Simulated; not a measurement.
System: C5H12O, charge 0, multiplicity 1. SMILES: CCC[C@H](C)O
Geometry: optimised at B3LYP-D3(BJ)/def2-TZVP.

Quantity: vertical ionisation energy (to the doublet state of charge +1; each state is the SCF solution reached for its spin), in eV. Frozen core in correlated methods unless marked; unrestricted references for open shells; no spin-orbit coupling. No relativistic terms. 

| level | program | vertical ionisation energy (eV) |
|---|---|---|
| SVWN5/def2-TZVPD | unnamed code | 9.60 |
| PBE/def2-TZVPD | unnamed code | 9.47 |
| r2SCAN/def2-TZVPD | unnamed code | 9.65 |
| B3LYP/def2-TZVPD | unnamed code | 9.97 |
| BHLYP/def2-TZVPD | unnamed code | [?] |
| CAM-B3LYP/def2-TZVPD | unnamed code | 10.23 |
| wB97M-V/def2-TZVPD | unnamed code | 10.23 |
| B2PLYP/def2-TZVPD | unnamed code | 10.25 |
| MP2/aug-cc-pVDZ | unnamed code | [?] |
| MP2/aug-cc-pVTZ | unnamed code | 10.91 |
| RI-MP2/aug-cc-pVTZ | unnamed code | 10.91 |
| CCSD/aug-cc-pVTZ | unnamed code | [?] |
| CCSD(T)/aug-cc-pVDZ | unnamed code | [?] |
| CCSD(T)/aug-cc-pVTZ | unnamed code | 10.43 |

Q: Some entries are withheld; supply them.

A: 
- BHLYP/def2-TZVPD, vertical ionisation energy (eV): 10.17
- MP2/aug-cc-pVDZ, vertical ionisation energy (eV): 10.76
- CCSD/aug-cc-pVTZ, vertical ionisation energy (eV): 10.40
- CCSD(T)/aug-cc-pVDZ, vertical ionisation energy (eV): 10.30
